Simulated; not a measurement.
Nudged elastic band run: Cl$_{4}$H$_{4}$OSiSn

Input file:

```yaml
crystal:
  periodic: [false, false, false]
  atoms:
    - { symbol: Sn, position_ang: [0.079871, 0.083345, 0.01298] }
    - { symbol: Cl, position_ang: [0.365638, -0.097312, 2.380063] }
    - { symbol: Cl, position_ang: [2.343084, 0.369486, -0.622426] }
    - { symbol: Cl, position_ang: [-0.906284, 2.055595, -0.820981] }
    - { symbol: Cl, position_ang: [-0.457848, -1.891851, -1.184698] }
    - { symbol: O, position_ang: [-2.172028, -0.273185, 0.870245] }
    - { symbol: Si, position_ang: [-3.58873, -0.954662, 0.163783] }
    - { symbol: H, position_ang: [-3.559675, -2.451776, 0.236049] }
    - { symbol: H, position_ang: [-4.763888, -0.429834, 0.936638] }
    - { symbol: H, position_ang: [-3.591478, -0.459511, -1.243873] }
    - { symbol: H, position_ang: [-2.020062, -0.383096, 1.833121] }
basis:
  gaussian: { orbitals: def2-SVP }
hamiltonian:
  xc: pbe
neb:
  order_check: false
  images: 9
  f_tol: 0.03
  max_iterations: 60
  final_atoms:
    - { symbol: Sn, position_ang: [-0.32041113, -0.02915723, -0.44400045] }
    - { symbol: Cl, position_ang: [-0.4595119, 1.08817948, 2.70189971] }
    - { symbol: Cl, position_ang: [1.60956859, -1.06777071, 0.37110047] }
    - { symbol: Cl, position_ang: [-0.07137426, 2.2514722, -0.90024921] }
    - { symbol: Cl, position_ang: [-0.87617609, -1.08785567, -2.47667287] }
    - { symbol: O, position_ang: [-1.94940987, -0.41776206, 0.67653852] }
    - { symbol: Si, position_ang: [-3.38396453, -1.22266645, 0.20887443] }
    - { symbol: H, position_ang: [-3.09999025, -2.6472396, -0.17607209] }
    - { symbol: H, position_ang: [-4.25613006, -1.17793281, 1.43094891] }
    - { symbol: H, position_ang: [-4.04725132, -0.50348894, -0.93108326] }
    - { symbol: H, position_ang: [-1.41674918, 0.38142079, 2.09961684] }
  initial_path:
    images:
      - { positions_ang: [[0.079871, 0.083345, 0.01298], [0.365638, -0.097312, 2.380063], [2.343084, 0.369486, -0.622426], [-0.906284, 2.055595, -0.820981], [-0.457848, -1.891851, -1.184698], [-2.172028, -0.273185, 0.870245], [-3.58873, -0.954662, 0.163783], [-3.559675, -2.451776, 0.236049], [-4.763888, -0.429834, 0.936638], [-3.591478, -0.459511, -1.243873], [-2.020062, -0.383096, 1.833121]] }
      - { positions_ang: [[0.06474518, 0.0647093, 0.01316506], [0.28935472, -0.08239119, 2.45881094], [2.33097815, 0.29138641, -0.65237076], [-0.9474546, 2.03805582, -0.81428419], [-0.59384417, -1.90651546, -1.10896448], [-2.16672739, -0.2183631, 0.83839352], [-3.548266, -0.94332018, 0.13544], [-3.42608538, -2.40694139, 0.12430743], [-4.70835957, -0.54795928, 0.94420121], [-3.64544519, -0.41319697, -1.23211767], [-1.92029575, -0.30826495, 1.85431994]] }
      - { positions_ang: [[0.04961936, 0.04607359, 0.01335013], [0.21307145, -0.06747038, 2.53755887], [2.31887229, 0.21328681, -0.68231552], [-0.9886252, 2.02051665, -0.80758738], [-0.72984033, -1.92117992, -1.03323097], [-2.16142677, -0.1635412, 0.80654204], [-3.50780199, -0.93197837, 0.107097], [-3.29249576, -2.36210678, 0.01256585], [-4.65283115, -0.66608457, 0.95176443], [-3.69941238, -0.36688295, -1.22036234], [-1.8205295, -0.23343389, 1.87551889]] }
      - { positions_ang: [[0.03449353, 0.02743789, 0.01353519], [0.13678817, -0.05254957, 2.61630681], [2.30676644, 0.13518722, -0.71226028], [-1.02979581, 2.00297747, -0.80089058], [-0.8658365, -1.93584438, -0.95749745], [-2.15612616, -0.1087193, 0.77469057], [-3.46733799, -0.92063655, 0.078754], [-3.15890614, -2.31727218, -0.09917572], [-4.59730272, -0.78420985, 0.95932764], [-3.75337957, -0.32056892, -1.208607], [-1.72076325, -0.15860284, 1.89671783]] }
      - { positions_ang: [[0.01936771, 0.00880219, 0.01372025], [0.06050489, -0.03762876, 2.69505474], [2.29466058, 0.05708763, -0.74220505], [-1.07096641, 1.98543829, -0.79419377], [-1.00183266, -1.95050884, -0.88176393], [-2.15082555, -0.0538974, 0.74283909], [-3.42687399, -0.90929473, 0.050411], [-3.02531652, -2.27243757, -0.2109173], [-4.54177429, -0.90233513, 0.96689085], [-3.80734676, -0.27425489, -1.19685167], [-1.62099701, -0.08377179, 1.91791678]] }
      - { positions_ang: [[0.00424189, -0.00983351, 0.01390532], [-0.01577839, -0.02270795, 2.77380268], [2.28255473, -0.02101197, -0.77214981], [-1.11213701, 1.96789912, -0.78749696], [-1.13782883, -1.9651733, -0.80603041], [-2.14552493, 0.00092451, 0.71098761], [-3.38640998, -0.89795291, 0.022068], [-2.8917269, -2.22760296, -0.32265887], [-4.48624587, -1.02046041, 0.97445406], [-3.86131396, -0.22794087, -1.18509634], [-1.52123076, -0.00894074, 1.93911572]] }
      - { positions_ang: [[-0.06068871, -0.01369826, -0.07767584], [-0.10452509, 0.19946954, 2.75942208], [2.1479575, -0.23036372, -0.54349975], [-0.90398446, 2.02461373, -0.81004741], [-1.08549828, -1.78970978, -1.14015891], [-2.10630192, -0.08281281, 0.70409779], [-3.38592089, -0.96289562, 0.05942929], [-2.93337957, -2.31153029, -0.29334152], [-4.4402227, -1.05195489, 1.06575303], [-3.89850143, -0.28305048, -1.13429372], [-1.50033444, 0.06913157, 1.97121594]] }
      - { positions_ang: [[-0.12561932, -0.017563, -0.16925699], [-0.19327179, 0.42164703, 2.74504149], [2.01336027, -0.43971546, -0.3148497], [-0.69583191, 2.08132835, -0.83259786], [-1.03316773, -1.61424625, -1.4742874], [-2.06707891, -0.16655012, 0.69720797], [-3.3854318, -1.02783833, 0.09679057], [-2.97503224, -2.39545762, -0.26402416], [-4.39419954, -1.08344937, 1.157052], [-3.9356889, -0.3381601, -1.08349111], [-1.47943813, 0.14720387, 2.00331617]] }
      - { positions_ang: [[-0.19054992, -0.02142774, -0.26083814], [-0.28201849, 0.64382451, 2.7306609], [1.87876305, -0.64906721, -0.08619964], [-0.48767936, 2.13804297, -0.85514831], [-0.98083719, -1.43878272, -1.80841589], [-2.0278559, -0.25028744, 0.69031815], [-3.38494271, -1.09278104, 0.13415186], [-3.01668491, -2.47938494, -0.2347068], [-4.34817638, -1.11494385, 1.24835097], [-3.97287638, -0.39326971, -1.03268849], [-1.45854181, 0.22527618, 2.03541639]] }
      - { positions_ang: [[-0.25548052, -0.02529249, -0.3524193], [-0.3707652, 0.866002, 2.7162803], [1.74416582, -0.85841896, 0.14245042], [-0.27952681, 2.19475758, -0.87769876], [-0.92850664, -1.2633192, -2.14254438], [-1.98863288, -0.33402475, 0.68342833], [-3.38445362, -1.15772375, 0.17151314], [-3.05833758, -2.56331227, -0.20538945], [-4.30215322, -1.14643833, 1.33964994], [-4.01006385, -0.44837932, -0.98188587], [-1.43764549, 0.30334848, 2.06751662]] }
      - { positions_ang: [[-0.32041113, -0.02915723, -0.44400045], [-0.4595119, 1.08817948, 2.70189971], [1.60956859, -1.06777071, 0.37110047], [-0.07137426, 2.2514722, -0.90024921], [-0.87617609, -1.08785567, -2.47667287], [-1.94940987, -0.41776206, 0.67653852], [-3.38396453, -1.22266645, 0.20887443], [-3.09999025, -2.6472396, -0.17607209], [-4.25613006, -1.17793281, 1.43094891], [-4.04725132, -0.50348894, -0.93108326], [-1.41674918, 0.38142079, 2.09961684]] }
```

Launched with:

```bash
$ dft run input.yaml --threads 4 --pin off --max-ram 5120MiB --backend cpu --events-out ev --progress --plain --runs-dir out
```

Output, in part (warnings, iteration lines, the closing report on the highest movable image, with atoms numbered from 0):

```
NEB end point (image 0): max|allowed force component| = 2.072e-2 eV/Å (the criterion of neb.relax_end_points is 1.000e-2)
NEB end point (image 10): max|allowed force component| = 2.880e-2 eV/Å (the criterion of neb.relax_end_points is 1.000e-2)
NEB iter   1: max|band force component| = 4.041e0 eV/Å  barrier→ = 3.5632 eV  barrier← = 2.8506 eV  Δτ_max = 0.2000 Å  (355 SCF iters)
NEB iter   2: max|band force component| = 3.563e0 eV/Å  barrier→ = 2.0701 eV  barrier← = 1.3575 eV  Δτ_max = 0.2000 Å  (302 SCF iters)
NEB iter   3: max|band force component| = 1.655e0 eV/Å  barrier→ = 0.9353 eV  barrier← = 0.2227 eV  Δτ_max = 0.1977 Å  (272 SCF iters)
NEB iter   4: max|band force component| = 1.333e0 eV/Å  barrier→ = 0.7953 eV  barrier← = 0.0827 eV  Δτ_max = 0.1998 Å  (264 SCF iters)
NEB iter   5: max|band force component| = 6.323e0 eV/Å  barrier→ = 0.7954 eV  barrier← = 0.0828 eV  Δτ_max = 0.1025 Å  (274 SCF iters)
NEB iter   6: max|band force component| = 8.875e-1 eV/Å  barrier→ = 0.7310 eV  barrier← = 0.0184 eV  Δτ_max = 0.2000 Å  (261 SCF iters)
NEB iter   7: max|band force component| = 1.998e0 eV/Å  barrier→ = 0.7318 eV  barrier← = 0.0193 eV  Δτ_max = 0.1007 Å  (269 SCF iters)
NEB iter   8: max|band force component| = 6.150e-1 eV/Å  barrier→ = 0.7310 eV  barrier← = 0.0184 eV  Δτ_max = 0.1990 Å  (255 SCF iters)
NEB iter   9: max|band force component| = 5.332e-1 eV/Å  barrier→ = 0.7272 eV  barrier← = 0.0147 eV  Δτ_max = 0.1961 Å  (258 SCF iters)
NEB iter  10: max|band force component| = 4.170e-1 eV/Å  barrier→ = 0.7246 eV  barrier← = 0.0120 eV  CI = image 9  Δτ_max = 0.2000 Å  (255 SCF iters)
NEB iter  11: max|band force component| = 6.732e-1 eV/Å  barrier→ = 0.7296 eV  barrier← = 0.0171 eV  CI = image 9  Δτ_max = 0.0972 Å  (253 SCF iters)
NEB iter  12: max|band force component| = 2.348e-1 eV/Å  barrier→ = 0.7282 eV  barrier← = 0.0156 eV  CI = image 9  Δτ_max = 0.0730 Å  (254 SCF iters)
NEB iter  13: max|band force component| = 7.067e-2 eV/Å  barrier→ = 0.7248 eV  barrier← = 0.0123 eV  CI = image 9  Δτ_max = 0.0886 Å  (258 SCF iters)
NEB iter  14: max|band force component| = 1.167e-1 eV/Å  barrier→ = 0.7223 eV  barrier← = 0.0097 eV  CI = image 9  Δτ_max = 0.0444 Å  (253 SCF iters)
NEB iter  15: max|band force component| = 8.611e-2 eV/Å  barrier→ = 0.7206 eV  barrier← = 0.0080 eV  CI = image 9  Δτ_max = 0.0416 Å  (250 SCF iters)
NEB iter  16: max|band force component| = 7.991e-2 eV/Å  barrier→ = 0.7198 eV  barrier← = 0.0073 eV  CI = image 9  Δτ_max = 0.0444 Å  (250 SCF iters)
NEB iter  17: max|band force component| = 4.485e-2 eV/Å  barrier→ = 0.7192 eV  barrier← = 0.0067 eV  CI = image 9  Δτ_max = 0.0443 Å  (248 SCF iters)
NEB iter  18: max|band force component| = 9.085e-2 eV/Å  barrier→ = 0.7190 eV  barrier← = 0.0065 eV  CI = image 9  Δτ_max = 0.0223 Å  (259 SCF iters)
NEB iter  19: max|band force component| = 1.034e-1 eV/Å  barrier→ = 0.7187 eV  barrier← = 0.0061 eV  CI = image 9  Δτ_max = 0.0111 Å  (251 SCF iters)
NEB iter  20: max|band force component| = 6.383e-2 eV/Å  barrier→ = 0.7186 eV  barrier← = 0.0061 eV  CI = image 9  Δτ_max = 0.0111 Å  (250 SCF iters)
NEB iter  21: max|band force component| = 2.345e-2 eV/Å  barrier→ = 0.7186 eV  barrier← = 0.0060 eV  CI = image 9  Δτ_max = 0.0000 Å  (498 SCF iters)
Total energy: -65869.84731154 eV, -2420.6722405131 hartree
Atom 0 at    -0.278852     0.066010    -0.293679 Å, force     0.002080     0.002494    -0.000987 eV/Å
Atom 1 at    -0.417143     1.024287     2.456019 Å, force     0.014000     0.005857     0.006716 eV/Å
Atom 2 at     1.660624    -1.083232     0.351871 Å, force    -0.000094    -0.000466    -0.000181 eV/Å
Atom 3 at    -0.020384     2.314860    -0.907864 Å, force    -0.000097    -0.000332    -0.000012 eV/Å
Atom 4 at    -0.922472    -0.995163    -2.314157 Å, force    -0.000436     0.000091    -0.000137 eV/Å
Atom 5 at    -1.990438    -0.406742     0.736910 Å, force    -0.002154     0.003477     0.001153 eV/Å
Atom 6 at    -3.400087    -1.242608     0.227880 Å, force    -0.001105     0.000480    -0.000038 eV/Å
Atom 7 at    -3.067929    -2.647492    -0.175885 Å, force     0.000944    -0.000860     0.001433 eV/Å
Atom 8 at    -4.276097    -1.242424     1.446746 Å, force    -0.000168     0.000618    -0.000696 eV/Å
Atom 9 at    -4.071485    -0.512713    -0.896813 Å, force     0.000969    -0.002256    -0.000126 eV/Å
Atom 10 at    -1.487138     0.292417     1.929875 Å, force    -0.013938    -0.009103    -0.007124 eV/Å
Dipole moment:    -0.381381    -0.149027     0.094901 e Å
```

It converged. The top lies less than 8 meV above the higher end, about what the thresholds resolve: that end is a shoulder or a very shallow well. A vibrational analysis at the climbing image gives one clearly imaginary mode, 89i cm⁻¹: a first-order saddle point. The orbitals stay closed-shell, which can raise the energy where a bond breaks towards radicals; this wasn't checked here.

Final band (atoms are numbered from 1 in the order of the input):

| image | path coordinate (Å) | energy (kcal/mol) | Sn1–Cl2 (Å) | O6–H11 (Å) | Cl2–H11 (Å) |
| --- | --- | --- | --- | --- | --- |
| 0 | 0.00 | 0.0 | 2.39 | 0.98 | 2.46 |
| 1 | 0.52 | 0.1 | 2.39 | 0.98 | 2.42 |
| 2 | 1.05 | 0.4 | 2.40 | 0.98 | 2.39 |
| 3 | 1.57 | 1.2 | 2.40 | 0.98 | 2.36 |
| 4 | 2.10 | 2.3 | 2.41 | 0.98 | 2.34 |
| 5 | 2.62 | 3.4 | 2.42 | 0.99 | 2.33 |
| 6 | 3.14 | 4.0 | 2.43 | 0.99 | 2.32 |
| 7 | 3.67 | 4.4 | 2.45 | 0.99 | 2.24 |
| 8 | 4.19 | 10.1 | 2.61 | 1.07 | 1.80 |
| 9 | 4.71 | 16.6 | 2.92 | 1.47 | 1.40 |
| 10 | 5.16 | 16.4 | 3.34 | 1.72 | 1.33 |

Time of the run: 6.5 min on 4 threads of Arm Neoverse V2 (shared host), peak memory 0.24 GiB.
